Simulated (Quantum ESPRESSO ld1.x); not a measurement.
Results of a calculation; reference values are marked as such.
Task: The francium ion Fr80+, 7 electrons, occupied as [He] 2s2 2p3 (the NIST ground configuration). Level of theory: non-relativistic Kohn-Sham, LDA (Slater exchange, VWN5 correlation), spin-unpolarised, spherical densities, point nucleus; relativity is left out, which matters for an element this heavy (ld1.x of Quantum ESPRESSO 7.5). Some entries of the table are withheld. Estimate them.

| orbital | occ. | eigenvalue (eV) | r(max) (bohr) | <1/r> (bohr^-1) |
|---|---|---|---|---|
| 1s | 2 | -98313.492 | 0.012 | (1) |
| 2s | 2 | -23264.281 | 0.062 | 21.07 |
| 2p | 3 | -22961.269 | 0.047 | 21.03 |
| 3s | 0 | -10087.907 | (2) | 9.197 |
| 3p | 0 | -9984.612 | 0.145 | 9.169 |

Result: 
(1) 1s <1/r> (bohr^-1): 86.51
(2) 3s r(max) (bohr): 0.156

Time and hardware: the calculation behind this took 1.3 s of wall time on one thread (processor not recorded).
